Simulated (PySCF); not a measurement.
PySCF was given this input:
```python
from pyscf import gto, scf, dft

mol = gto.Mole()
mol.atom = '''
    C     0.632715    1.003775   -0.408232
    C    -0.647939    1.060405   -0.077855
    C    -1.052544   -0.329061    0.360724
    C     0.218264   -1.110011    0.204992
    C     1.195662   -0.310018   -0.247388
    H    -1.323395    1.892367   -0.094075
    H    -1.406437   -0.329209    1.393414
    H    -1.852589   -0.723830   -0.268381
    H     0.290057   -2.158031    0.434588
    H     2.215419   -0.571840   -0.458994
'''
mol.basis = 'def2-svp'
mol.charge = 0
mol.spin = 1
mol.verbose = 5
mol.build()

mf = dft.UKS(mol)
mf.xc = 'lda,vwn'
mf = mf.density_fit(auxbasis='def2-universal-jkfit')
mf.kernel()
mf.analyze()
```

What number of basis functions does PySCF with DF-SVWN5/def2-SVP give?

95

What HOMO energy does DF-SVWN5/def2-SVP give?

-5.54 eV

Give the dipole moment at the level DF-SVWN5/def2-SVP.

1.54 D

What nuclear repulsion energy does DF-SVWN5/def2-SVP give?

149.3363 Eh

The HOMO energy (the higher of the two spin channels) and the dipole moment belong to the state on which the SCF converged, which isn't shown to be the lowest. The number of basis functions and the nuclear repulsion don't depend on the state or the functional.
